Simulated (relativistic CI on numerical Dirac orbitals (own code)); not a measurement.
**Es4+: 5f valence photoemission**

Computed with this model: Dirac-Coulomb-Breit CI, KLI orbitals optimised for each configuration, model QED (radiative potential, 1s self-energy scaled to tabulated hydrogen-like ionisation energies), multiplet model of photoemission in the sudden approximation, unscaled Slater integrals; configurations [Rn] 5f9 → [Rn] 5f8; 80 K; Lorentzian 0.28 eV and Gaussian 0.3 eV FWHM. Energies are those of the free ion, without screening or charge transfer. The energies are binding energies and can lie tens of eV above those of solids. S is read from ⟨S²⟩ = S(S + 1).

Field parameters in Wybourne normalisation; cubic f-shell fields have B⁴₄ = √(5/14) B⁴₀ and B⁶₄ = −√(7/2) B⁶₀. The field is a parameter set, without covalency.

free ion: ground-state S = 2.25, centroid 56.91 eV. Peaks (eV, height): 53.9 (100), 54.6 (58), 56.6 (45), 57.3 (98), 57.7 (88), 58.3 (34), 59.3 (52), 60.4 (15), 62.4 (10).

Oh, B40 = 3580, B60 = 1080 cm⁻¹: ground-state S = 2.25, centroid 56.92 eV. Peaks (eV, height): 53.9 (100), 54.7 (51), 56.6 (43), 57.3 (85), 57.8 (83), 58.4 (32), 59.4 (46), 60.5 (12), 62.5 (9).

Strongest unbroadened transitions for free ion:

```tsv
Energy (eV)	Relative strength
53.85	100.0
54.62	23.9
54.67	29.9
56.56	8.6
56.58	28.0
57.24	69.2
57.44	21.3
57.75	23.9
57.77	37.9
57.85	5.6
58.37	10.4
58.38	11.1
58.86	11.8
59.28	12.1
59.29	24.3
59.46	10.5
60.46	9.4
62.42	8.9
```
